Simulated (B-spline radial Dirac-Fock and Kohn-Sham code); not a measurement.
Level of theory: relaxed Dirac-Fock hole states (ΔSCF) with Breit and QED corrections and a finite nucleus; a radial B-spline solver. Free atoms and ions in their tabulated ground configurations, energies from the vacuum level.

Question: Order these levels by binding energy, lowest first.
A. Cf 6s
B. Sg⁶⁺ 6p3/2
C. No³⁺ 6p1/2
D. Lr⁷⁺ 6p1/2
E. Cf⁷⁺ 6p1/2
F. At⁶⁺ 6s

Answer: A (64.12 eV), C (74.78 eV), F (85.08 eV), B (108.3 eV), E (133.0 eV), D (147.3 eV).

Values without a named source are computed, but for edge energies of neutral atoms, which are taken from tables.
